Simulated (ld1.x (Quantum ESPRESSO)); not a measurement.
**LDA (PZ) RRKJ dataset for americium (Am), fully relativistic all-electron reference.**

Am (Z = 95), norm-conserving RRKJ (Kleinman–Bylander form), made with ld1.x (Quantum ESPRESSO) 7.5 (LDA (PZ), fully relativistic). Core [Xe] 4f14 5d10, reference 5f7 6s2 6p6 6d0 7s2 7p0. Waves: 6s (bound): rc 2.35 bohr; 6p (bound): rc 2.00 bohr; 6d (bound, empty): rc 4.20 bohr; 5f (bound): rc 1.50 bohr. Local part: the f channel. Core correction: Bessel-smoothed model core, default radius (core density twice the valence density).

Open shells are filled in proportion to 2j + 1 (rel_dist='average').

Occupied shells without a wave of their own: 7s. They enter only through the test configuration that unscreens the potential, and ld1.x also counts them in the model core charge.

All-electron outer shells of the reference configuration (LDA (PZ), scalar-relativistic, ld1.x):

```csv
shell,level (eV),outermost node (bohr),outermost maximum (bohr)
5p,-232.75,0.39,0.67
5d,-111.20,0.41,0.75
6s,-51.07,0.73,1.26
6p,-23.03,0.83,1.52
7s,-4.07,1.66,3.39
5f,-2.68,0.41,0.96
6d,-1.35,1.01,2.45
7p,-1.00,2.15,5.12
```

Task: Does this generation succeed?

Result: No. ld1.x (Quantum ESPRESSO) 7.5 stopped with "compute_phi: phi has nodes before r_c": the RRKJ expansion in Bessel functions gave a pseudo-wave with a node inside its radius. Before that it printed "This function has    1 nodes for 0 < r <    2.006".

Run time: the calculation behind this lasted 0.32 s of wall time on one thread (processor not recorded).
